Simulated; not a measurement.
Program: an electronic-structure code.

Input:

```yaml
crystal:
  periodic: [false, false, false]
  atoms:
    - { symbol: "N", position_ang: [0.195712, -2.04113, -1.127242] }
    - { symbol: C, position_ang: [-0.097633, -0.959055, -0.419449] }
    - { symbol: O, position_ang: [-0.103607, -1.031341, 0.891207] }
    - { symbol: Al, position_ang: [-0.544552, 0.740046, 0.417656] }
    - { symbol: "N", position_ang: [0.635017, 2.025889, 0.752963] }
    - { symbol: Cl, position_ang: [-2.601292, 1.265976, 0.531738] }
    - { symbol: H, position_ang: [0.390889, -2.933733, -0.662344] }
    - { symbol: H, position_ang: [0.187733, -2.010951, -2.141839] }
    - { symbol: H, position_ang: [0.377907, 2.989644, 0.950306] }
    - { symbol: H, position_ang: [1.643026, 1.903455, 0.810006] }
basis:
  gaussian: { orbitals: def2-mTZVP }
hamiltonian:
  xc: pbe
  dispersion: d4
neb:
  order_check: false
  images: 5
  f_tol: 0.05
  max_iterations: 8
  final_atoms:
    - { symbol: "N", position_ang: [0.195712, -2.04113, -1.127242] }
    - { symbol: C, position_ang: [-0.097633, -0.959055, -0.419449] }
    - { symbol: O, position_ang: [-0.103607, -1.031341, 0.891207] }
    - { symbol: Al, position_ang: [-0.544552, 0.740046, 0.417656] }
    - { symbol: "N", position_ang: [0.635017, 2.025889, 0.752963] }
    - { symbol: Cl, position_ang: [-2.601292, 1.265976, 0.531738] }
    - { symbol: H, position_ang: [0.390889, -2.933733, -0.662344] }
    - { symbol: H, position_ang: [0.187733, -2.010951, -2.141839] }
    - { symbol: H, position_ang: [0.377907, 2.989644, 0.950306] }
    - { symbol: H, position_ang: [1.643026, 1.903455, 0.810006] }
  initial_path: idpp
```

Launched with:

```bash
$ dft run input.yaml --threads 2 --pin off --max-ram 3072MiB --backend cpu --events-out ev --progress --plain --runs-dir out
```

Question: Does this input run?

Answer: The input was rejected before any iteration.

```
Error: invalid value for `neb.final_atoms`: is identical to crystal.atoms — the two endpoints must differ for a path to exist
```

Cost: the PBE-D4/def2-mTZVP path search behind this (10 atoms in its input) lasted 0.04 s of wall time on 2 threads of AMD EPYC 7R13 (Zen 3). The host was shared, so the time is rough. The program was a development build.
